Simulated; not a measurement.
All-electron atom: Tb3+ in [Xe] 4f8. Calculated with a radial shooting solver on a logarithmic mesh with Libxc functionals: scalar-relativistic Kohn-Sham, PBEsol, spin-unpolarised, spherical densities, point nucleus.

Local quantities along the radius. ELF = 1/(1 + alpha^2) is the electron localisation function; alpha = (tau - tau_W)/tau_unif compares the Pauli kinetic energy density with that of the uniform gas; r v_xc is r times the local exchange-correlation potential (hartree bohr). tau is taken from the large components.

r (bohr)    ELF    alpha   r v_xc
0.001889  0.999  0.02674  -0.1439
0.002561  0.999  0.03010  -0.1767
0.003443  0.999  0.03561  -0.2165
0.004666  0.998  0.04534  -0.2656
0.006273  0.996  0.06247  -0.3203
0.008434  0.991  0.09572  -0.3788
0.01143   0.972   0.1699  -0.4371
0.01537   0.895   0.3418  -0.4839
0.02083   0.635   0.7576  -0.5161
0.028     0.357    1.343  -0.5422
0.03795   0.388    1.257  -0.6201
0.05102   0.644   0.7429  -0.7604
0.0686    0.741   0.5912  -0.8708
0.09297   0.522   0.9577  -0.8978
0.125     0.345    1.378  -0.9292
0.1694    0.632   0.7629   -1.125
0.2278    0.723   0.6197   -1.205
0.3087    0.290    1.563   -1.051
0.415     0.433    1.145   -1.181
0.5579    0.723   0.6191   -1.364
0.7562    0.496    1.007   -1.252
1.017     0.323    1.447   -1.112
1.378     0.593   0.8281   -1.116
1.852     0.605   0.8073  -0.9590
2.511     0.225    1.857  -0.5924
3.375     0.012    9.013  -0.4003
4.538     0.000    107.9  -0.1663

On this mesh the ELF has minima near r = 0.033, 0.12, 0.36, 1.0 bohr, which separate the shells, and maxima near 0.069 (0.74), 0.20 (0.73), 0.56 (0.72), 1.6 (0.65).

The run behind this needed 0.2 s (wall time) on one thread of Arm Neoverse N1. The host was shared, so the time is rough.
